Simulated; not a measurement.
Reactions of C3H9BO, SMILES `BC(C)CO`.

Calculated with an electronic-structure code (gas phase, PBE0-D4/def2-TZVP geometries, no zero-point term in ΔE). CBS: MP2 limit from def2 TZ/QZ plus the TZ coupled-cluster correction, frozen cores. This one scheme is used for every species. DFT in def2-TZVPP. B3LYP here is the variant with VWN-RPA as its local correlation; programs differ in this. def2 core potentials past Kr. For Ga, I outer-core shells are correlated without core-valence functions, which leaves a few kJ/mol of doubt a bond. Scalar relativity is left out up to krypton. One conformer a species, not always the lowest. Close contacts that the SMILES don't draw, and that count in the energies: O···B 1.76 Å in `BC(C)CO`; O···B 1.66 Å in `BC(O)O`; O···Ga 2.13 Å in `B[CH]([GaH2])CO`; O···B 1.66 Å in `BC(C)(C)O`.

```
                                             reaction  PBE0-D4 (kcal/mol)  B3LYP-D4 (kcal/mol)  HF/CBS(def2) (kcal/mol)  B2PLYP (kcal/mol)  CCSD(T)/CBS(def2) (kcal/mol)
      `BC(C)CO` + `CC[SiH3]` → `BC[SiH3]` + `CC(C)CO`                -6.8                 -8.7                    -13.9               -8.5                          -8.5
                        `BC(C)CO` + H₂ → `CCCO` + BH₃                -0.7                 -4.1                    -17.3               -4.9                          -2.8
`BC(C)CO` + `OC(O)[SiH3]` → `BC(O)O` + `CC([SiH3])CO`                -1.8                 -2.2                     -0.2               -2.1                          -1.7
                      `BC(C)CO` + H₂ → `BC(C)C` + H₂O               -21.6                -23.3                    -31.9              -23.8                         -23.8
  `BC(C)CO` + `CN[SiH2]Cl` → `BN(C)[SiH2]Cl` + `CCCO`               -31.0                -34.2                    -38.6              -33.9                         -33.0
                        `BC(C)CO` + H₂ → `BCCO` + CH₄               -15.1                -18.0                    -28.3              -18.4                         -15.7
                                  `BC(C)CO` → `CBCOC`                -1.4                 -4.9                     -9.9               -3.6                          -0.7
       `BC(C)CO` + `[GaH3]` → `B[CH]([GaH2])CO` + CH₄               -28.3                -30.0                    -27.6              -29.9                         -31.1
                              `BC(C)CO` → `BC(C)(C)O`                -5.6                 -6.3                     -4.4               -6.2                          -6.0
                  `BC(C)CO` + `OI` → `BI` + `CC(O)CO`               -37.1                -36.6                    -48.5              -38.3                         -37.9
```

Largest T1 diagnostic: 0.013, for `[GaH3]`.

Wall-clock times of runs on species here (2 to 15 atoms): PBE0-D4/def2-TZVPP single point (23 runs), 0.05 to 6 s each on 2 to 4 threads, plus one NVIDIA H100 GPU for one of the runs; B3LYP-D4/def2-TZVPP single point (23 runs), 0.1 to 9 s each on 2 to 4 threads, plus one NVIDIA H100 GPU for one of the runs; PBE0-D4/def2-TZVP relaxation (23 runs), 0.15 to 41 s each on 2 to 4 threads, plus one NVIDIA H100 GPU for one of the runs; CCSD(T)/def2-TZVPP single point (23 runs), 0.1 s to 15 min each on 2 to 4 threads, plus one NVIDIA H100 GPU for one of the runs; PBE0-D4/def2-TZVP vibrational analysis (18 runs), 0.15 s to 5.3 min each on 2 to 4 threads. They ran on various AMD EPYC, Arm Neoverse and Intel Xeon processors (where recorded). Some hosts and some GPUs were shared with other jobs. The program was a development build.
